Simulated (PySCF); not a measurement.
Ground-state electric properties of a mixed set of molecules.

All values: wB97X-D/def2-SVPD (PySCF) at GFN2-xTB geometries, gas phase, one conformer each. Core orbitals are frozen in the response; Δα² is half the sum of the squared differences of the principal polarisabilities.

(1) Rank by HOMO–LUMO gap, lowest first.
A. `F[SiH2][Si@H]([SiH3])O[SiH3]`
B. `CCC1=C[SiH2][C@@H]1Cl`
C. `F[SiH2][SiH2][SiH2]O[SiH3]`
D. `O1CCCCCC1`
E. `CC(C)[C@@H](C)C=O`

(2) Rank by dipole moment, highest first.
A. fluorobenzene, `c1(F)ccccc1`
B. `[F:1][SiH2:2][Si@H:3]([SiH3:4])[O:5][SiH3:6]` with F1–Si2–Si3–Si4 -56°, Si2–Si3–O5–Si6 175°
C. `[CH3:1][O:2]/[CH:3]=[CH:4]/[CH:5]([CH3:6])[CH3:7]` with C1–O2–C3–C4 0°, C3–C4–C5–C6 -119°
D. `[CH3:1][CH:2]([CH3:3])[C@@H:4]([CH3:5])[CH:6]=[O:7]` with C1–C2–C4–C5 163°, C2–C4–C6–O7 83°
E. `[CH2:1]1[CH2:2][CH2:3][CH2:4][O:5][CH2:6][CH2:7]1` with C7–C1–C2–C3 -73°, C1–C2–C3–C4 54°, C2–C3–C4–O5 -73°, C3–C4–O5–C6 95°
F. `[CH3:1][CH2:2][C:3]1=[CH:4][SiH2:5][C@@H:6]1[Cl:7]` with C1–C2–C3–C4 -111°

(3) Rank by mean static polarisability, highest first.
A. `c1cc(ccc1)F`
B. `CC(C)[C@@H](C)C=O`
C. `CCC1=C[SiH2][C@@H]1Cl`
D. `CO/C=C/C(C)C`
E. `F[SiH2][SiH2][SiH2]O[SiH3]`

Results:

(1) A (9.96 eV), E (10.27 eV), C (10.42 eV), B (10.68 eV), D (11.46 eV).

(2) D (2.93 D), F (2.25 D), B (1.99 D), A (1.64 D), E (1.42 D), C (0.98 D).

(3) E (16.63 Å³), C (14.40 Å³), D (11.81 Å³), B (11.04 Å³), A (9.84 Å³).

All values together:

```csv
SMILES,formula,μ (D),HOMO (eV),LUMO (eV),α (Å³),Δα (Å³),electrons,α per electron (Å³)
Fc1ccccc1,C6H5F,1.64,-9.09,1.20,9.84,5.41,50,0.197
CC(C)[C@@H](C)C=O,C6H12O,2.93,-9.22,1.05,11.04,1.22,56,0.197
CCC1=C[SiH2][C@@H]1Cl,C5H9ClSi,2.25,-9.39,1.29,14.40,4.47,70,0.206
C1CCCOCC1,C6H12O,1.42,-9.05,2.41,10.84,1.87,56,0.194
F[SiH2][Si@H]([SiH3])O[SiH3],FH9OSi4,1.99,-9.73,0.23,16.61,3.89,82,0.203
CO/C=C/C(C)C,C6H12O,0.98,-8.26,2.36,11.81,4.08,56,0.211
F[Si@@H](O[SiH3])[SiH2][SiH3],FH9OSi4,1.37,-9.97,0.78,16.56,4.24,82,0.202
F[SiH2][SiH2][SiH2]O[SiH3],FH9OSi4,1.64,-9.83,0.60,16.63,5.66,82,0.203
```

Conformers: `[CH3:1][CH:2]([CH3:3])[C@@H:4]([CH3:5])[CH:6]=[O:7]` with C1–C2–C4–C5 163°, C2–C4–C6–O7 83°; `[CH3:1][CH2:2][C:3]1=[CH:4][SiH2:5][C@@H:6]1[Cl:7]` with C1–C2–C3–C4 -111°; `[CH2:1]1[CH2:2][CH2:3][CH2:4][O:5][CH2:6][CH2:7]1` with C7–C1–C2–C3 -73°, C1–C2–C3–C4 54°, C2–C3–C4–O5 -73°, C3–C4–O5–C6 95°; `[F:1][SiH2:2][Si@H:3]([SiH3:4])[O:5][SiH3:6]` with F1–Si2–Si3–Si4 -56°, Si2–Si3–O5–Si6 175°; `[CH3:1][O:2]/[CH:3]=[CH:4]/[CH:5]([CH3:6])[CH3:7]` with C1–O2–C3–C4 0°, C3–C4–C5–C6 -119°; `[F:1][Si@@H:2]([O:3][SiH3:4])[SiH2:5][SiH3:6]` with F1–Si2–O3–Si4 -4°, F1–Si2–Si5–Si6 -61°; `[F:1][SiH2:2][SiH2:3][SiH2:4][O:5][SiH3:6]` with F1–Si2–Si3–Si4 2°, Si2–Si3–Si4–O5 148°.

How closely does the mean polarisability follow the number of electrons in this set?

The correlation coefficient is 0.99; α per electron runs from 0.194 to 0.211 Å³.

Cost: 8 timed runs behind this (TDDFT wB97X-D/def2-SVPD; inputs of 12 to 19 atoms) took 27 to 91 s of wall time each (median 72 s), on one thread of Arm Neoverse N1 or Arm Neoverse V1 (where recorded). Some hosts were shared with other jobs, which can slow a run.
